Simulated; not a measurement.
**Ligand exchange: C3H5F + SiH(CH3)(SiH3)F → C3H8Si + SiH(CH3)F2**

Species: C3H5F (allyl fluoride) `C=CCF`, singlet; SiH(CH3)(SiH3)F, singlet; C3H8Si (prop-2-enylsilane) `C=CC[SiH3]`, singlet; SiH(CH3)F2, singlet. The partners trade F for SiH3: C–F and Si–SiH3 bonds give way to C–SiH3 and Si–F.

Shapes, held fixed at every level: PBE0-D4/def2-TZVP. Flexible molecules stand in one conformer, not always the lowest. Programs: an electronic-structure code. Electronic energies: no zero-point or thermal term.

Task: Estimate ΔE of this reaction.

Result: The highest level, CCSD(T)/CBS estimate, gives ΔE = -245.1 kJ/mol; the levels span -245.1 to -213.8. The column of differences is taken from that level and isn't an error. No measured value is set beside it here. The CBS estimate extrapolates MP2 from def2-TZVPP and def2-QZVPP and adds CCSD(T) − MP2 in the triple-zeta set, cores frozen. Core time is wall time times threads, on shared x86 and Arm servers, and rough.

```json
{"level": "PBE-D4/def2-TZVPP", "kind": "GGA", "ΔE (kJ/mol)": "-213.8", "less CCSD(T)/CBS estimate": "+31.3", "core time (sum over the molecules)": "19 s"}
{"level": "B3LYP-D4/def2-TZVPP", "kind": "global hybrid", "ΔE (kJ/mol)": "-230.8", "less CCSD(T)/CBS estimate": "+14.3", "core time (sum over the molecules)": "31 s"}
{"level": "wB97M-V/def2-TZVPP", "kind": "range-separated hybrid", "ΔE (kJ/mol)": "-242.4", "less CCSD(T)/CBS estimate": "+2.7", "core time (sum over the molecules)": "71 s"}
{"level": "wB97X-V/def2-TZVPP", "kind": "range-separated hybrid", "ΔE (kJ/mol)": "-230.5", "less CCSD(T)/CBS estimate": "+14.6", "core time (sum over the molecules)": "52 s"}
{"level": "CCSD(T)/def2-TZVPP", "kind": "coupled cluster or CI", "ΔE (kJ/mol)": "-241.9", "less CCSD(T)/CBS estimate": "+3.2", "core time (sum over the molecules)": "11 min"}
{"level": "CCSD/def2-TZVPP", "kind": "coupled cluster or CI", "ΔE (kJ/mol)": "-242.8", "less CCSD(T)/CBS estimate": "+2.3", "core time (sum over the molecules)": "–"}
{"level": "CCSD(T)/CBS estimate", "kind": "coupled cluster or CI", "ΔE (kJ/mol)": "-245.1", "less CCSD(T)/CBS estimate": "0.0", "core time (sum over the molecules)": "13 min"}
```

Timing: 23 of the runs behind this (inputs of 8 to 12 atoms) took 1.5 s to 2.1 min of wall time each (median 6 s), on 1 to 4 threads of various AMD EPYC and Intel Xeon processors (where recorded), plus one NVIDIA H100 GPU for one of the runs. For example: PBE-D4/def2-TZVPP single point (4 runs, 8 to 12 atoms), 1.5 to 2.5 s each on 2 to 4 threads; PBE0-D4/def2-TZVP vibrational analysis (2 runs, 8 to 11 atoms), 1.7 to 2.1 min each on 2 to 4 threads. This isn't a like-for-like benchmark. Some hosts and some GPUs were shared, so the times are rough. The program was a development build.
